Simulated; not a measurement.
Stepwise reaction of `CB(N)N` with hydrogen chloride, as a gas-phase model of exchange steps in deposition or etching. ΔE in kJ/mol; ΔG adds harmonic PBE0-D4 terms to CCSD(T)/CBS, at 1 bar.

Gas-phase electronic energies from the program, PBE0-D4/def2-TZVP geometries. CCSD(T)/CBS is the MP2 limit (def2-TZVPP, def2-QZVPP) plus CCSD(T) − MP2 in def2-TZVPP, frozen cores. This one scheme is used for every species. Functionals use def2-TZVPP. B3LYP here is the variant with VWN-RPA as its local correlation; programs differ in this. One conformer a species, not always the lowest.

```
step                            reaction  PBE-D4  B3LYP-D4  ωB97M-V  CCSD(T)/CBS  ΔG(400 K)
   1    `CB(N)N` + HCl → `CB(N)Cl` + NH₃   -11.2      -7.0     -8.5         -9.1       -2.2
   2  `CB(N)Cl` + HCl → `CB(Cl)Cl` + NH₃    37.5      43.2     42.2         40.8       36.8
```

Task: By hand: ΔE of the 2 steps together at CCSD(T)/CBS.

Result: (-9.1) + (40.8) = 31.7 kJ/mol, or 15.8 kJ/mol a step.

In ΔE each step is higher than the one before. ΔG lies between -2.2 and 36.8 kJ/mol a step. PBE-D4 differs from CCSD(T)/CBS by -3.3 to -2.1 kJ/mol a step. Isolated molecules leave out the surface, adducts and barriers. Largest T1 diagnostic: 0.011.

Wall-clock times of runs on species here (2 to 11 atoms): PBE-D4/def2-TZVPP single point (5 runs), 0.25 to 2.2 s each; PBE0-D4/def2-TZVP vibrational analysis (5 runs), 1.5 s to 2.3 min each. They ran on 2 to 4 threads of AMD EPYC 7R13 or Arm Neoverse V1 (where recorded). Some hosts were shared with other jobs. The program was a development build.
